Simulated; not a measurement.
The mendelevium ion Md58+, configuration [Kr] 4d7 (the NIST ground configuration). Calculated with a radial shooting solver on a logarithmic mesh with Libxc functionals: scalar-relativistic Kohn-Sham, exchange-only PBE, spin-unpolarised, spherical densities, finite nucleus; Fermi nuclear charge, rms radius 5.89 fm (estimated from 0.836 A^(1/3) + 0.57 fm).

Unscreened Slater integrals over Kohn-Sham orbitals (hartree).

\begin{tabular}{lr}
integral & value \\ \hline
F0(4d,4d) & 3.2761 \\
F2(4d,4d) & 1.6619 \\
F4(4d,4d) & 1.1334 \\
F0(4d,4p) & 3.2648 \\
F2(4d,4p) & 1.6621 \\
G1(4d,4p) & 2.0616 \\
G3(4d,4p) & 1.3230 \\
F0(4d,4s) & 3.3676 \\
G2(4d,4s) & 1.6703 \\
F0(4d,3d) & 4.1838 \\
F2(4d,3d) & 1.2694 \\
F4(4d,3d) & 0.64412 \\
G0(4d,3d) & 0.39739 \\
G2(4d,3d) & 0.51577 \\
G4(4d,3d) & 0.40912 \\
F0(4p,4p) & 3.2643 \\
F2(4p,4p) & 1.6890 \\
F0(4p,4s) & 3.3637 \\
G1(4p,4s) & 2.2257 \\
F0(4p,3d) & 4.1280 \\
F2(4p,3d) & 1.2079 \\
G1(4p,3d) & 0.38784 \\
G3(4p,3d) & 0.39555 \\
F0(4s,4s) & 3.4788 \\
F0(4s,3d) & 4.3290 \\
G2(4s,3d) & 0.43767 \\
F0(3d,3d) & 7.4642 \\
F2(3d,3d) & 3.8259 \\
F4(3d,3d) & 2.4672 \\
\end{tabular}

Derived for the open shells (J is the average intra-shell exchange parameter used in DFT+U). 4d: Racah B = F2/49 - 5 F4/441 = 0.02107 hartree, C = 35 F4/441 = 0.08995 hartree, C/B = 4.27, F4/F2 = 0.682, J = (F2 + F4)/14 = 0.1997 hartree.

Timing: the calculation behind this needed 0.12 s of wall time on one thread (processor not recorded).
